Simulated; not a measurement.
Problem. Species: Fl. Configuration: [Rn] 5f14 6d10 7s2 7p2 (a chosen configuration; the ground configuration is not known). All-electron calculation, Dirac Kohn-Sham, PBE, spin-unpolarised, spherical densities, finite nucleus; open shells fill j = l - 1/2 first; Fermi nuclear charge, rms radius 6.1 fm (estimated from 0.836 A^(1/3) + 0.57 fm). Program: a radial shooting solver on a logarithmic mesh with Libxc functionals. Some entries of the table are withheld. Estimate them.

orbital  occ.  eigenvalue (eV)  <r^2> (bohr^2)  <r> (bohr)
1s1/2       2        -200917.2       0.0001322         (1)
2s1/2       2        -41181.59        0.001869     0.03887
2p1/2       2        -40230.38        0.001187     0.02992
2p3/2       4        -28217.14        0.002335     0.04369
3s1/2       2        -11077.88         0.01242      0.1034
3p1/2       2        -10589.71         0.01077     0.09524
3p3/2       4        -7676.596         0.01675      0.1198
3d3/2       4        -6890.052         0.01222      0.1020
3d5/2       6        -6404.213         0.01373      0.1085
4s1/2       2        -3190.561         0.05586      0.2219
4p1/2       2        -2946.373         0.05390      0.2170
4p3/2       4        -2111.700         0.07780      0.2615
4d3/2       4        -1727.626         0.07358      0.2527
4d5/2       6        -1595.580         0.08029      0.2643
4f5/2       6        -1092.261         0.06831      0.2434
4f7/2       8        -1053.188         0.07124      0.2488
5s1/2       2        -840.6288          0.2148      0.4379
5p1/2       2        -729.6770          0.2215         (2)
5p3/2       4        -487.8353          0.3156         (3)
5d3/2       4        -325.1310          0.3532      0.5584
5d5/2       6        -291.3296          0.3857      0.5836
6s1/2       2        -157.9405          0.8746      0.8862
6p1/2       2        -116.8088          0.9881      0.9400
5f5/2       6         -98.3777          0.5151      0.6666
5f7/2       8         -91.0080          0.5399      0.6824
6p3/2       4         -64.2848           1.526       1.168
6d3/2       4         -17.0456           2.578       1.497
7s1/2       2         -13.1880           5.540       2.213
6d5/2       6         -12.7866           3.030       1.618
7p1/2       2              (4)           9.252       2.821
7p3/2       0              (5)           23.29       4.419

Solution. 
(1) 1s1/2 <r> (bohr): 0.009488
(2) 5p1/2 <r> (bohr): 0.4437
(3) 5p3/2 <r> (bohr): 0.5302
(4) 7p1/2 eigenvalue (eV): -4.9199
(5) 7p3/2 eigenvalue (eV): -1.4051

Time and hardware: the run behind this needed 0.31 s of wall time on one thread (processor not recorded).
